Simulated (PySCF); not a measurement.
C7H13ClOSi.
Atom-mapped SMILES: `[CH2:1]=[C:2]([CH3:3])/[C:4](=[CH:5]/[O:6][SiH3:7])[C@@H:8]([CH3:9])[Cl:10]` (hydrogens: H11, H12 on C1; H13, H14, H15 on C3; H16 on C5; H17, H18, H19 on Si7; H20 on C8; H21, H22, H23 on C9)

Structure used (GFN2-xTB), in Å, numbered top down from 1:
```
atom  x, y, z in Å
C1    -2.5732   -0.2583   -0.5381
C2    -1.4733    0.4686   -0.3619
C3    -1.5340    1.9704   -0.4123
C4    -0.1541   -0.1322   -0.1154
C5     0.9634    0.4659   -0.5533
O6     2.1912   -0.0405   -0.3434
Si7    3.6700    0.4172   -0.8545
C8    -0.0231   -1.4188    0.6499
C9    -0.8498   -1.4769    1.9215
Cl10  -0.4568   -2.8168   -0.4097
H11   -3.5267    0.2115   -0.7110
H12   -2.5650   -1.3325   -0.5533
H13   -2.5618    2.3081   -0.3097
H14   -0.9358    2.4066    0.3846
H15   -1.1540    2.3379   -1.3646
H16    0.9271    1.3901   -1.1145
H17    3.7406    0.3822   -2.3158
H18    3.9555    1.7802   -0.3991
H19    4.4609   -0.6020   -0.1877
H20    1.0333   -1.5750    0.8812
H21   -1.9068   -1.3473    1.7080
H22   -0.5294   -0.6792    2.5894
H23   -0.7033   -2.4321    2.4198
```

Computed at PBE0/pcSseg-1 (PySCF, non-relativistic), with Q(17O) = −0.0256 b, Q(35Cl) = −0.0817 b: O6, 17O (I = 5/2): χzz = -9.624 MHz, η = 0.081; Cl10, 35Cl (I = 3/2): χzz = -72.74 MHz, η = 0.006.

Question: Where would the pure quadrupole (NQR) lines of 17O at O6 fall for the rigid, isolated species?

Answer: From the eigenvalues of H = χ/[4I(2I − 1)] × [3Iz² − I(I + 1) + η(Ix² − Iy²)], steps between neighbouring levels, labelled as for η = 0: ±1/2↔±3/2 1.454 MHz, ±3/2↔±5/2 2.883 MHz (silyl ether oxygen).

Question: Find the zero-field quadrupole resonance frequencies of 35Cl at Cl10.

Answer: From ν = (|χ|/2)√(1 + η²/3): ν = 36.37 MHz (alkyl chlorine). For 37Cl the ratio of quadrupole moments, 0.7881, gives 28.66 MHz.

Question: Apply the simplest Townes–Dailey estimate (no s hybridisation, no π bonding), ionic character = 1 − χzz/χ0, where χ0 is the coupling for one missing p electron along the bond: −109.74 MHz for 35Cl.

Answer: Cl10 on C8: 1 − (-72.74)/(-109.74) = 0.34. In this model a purely covalent bond gives χ0 and a free halide ion gives zero; s hybridisation or π bonding, where present, is counted here as ionic character.

In a crystal, neighbours and librations shift these lines. GFN2-xTB bond lengths can be off by several hundredths of an ångström, more for odd bonds, and the gradients follow them. A larger basis could move these couplings by a tenth or more.

The run behind these numbers computed NMR shieldings as well. The run took 2.0 min of wall time on Arm Neoverse N1, one thread, shared host with 64 logical CPUs at a one-minute load of 59, and the process peaked at 1.2 GiB of memory.

One conformer stands for the species.
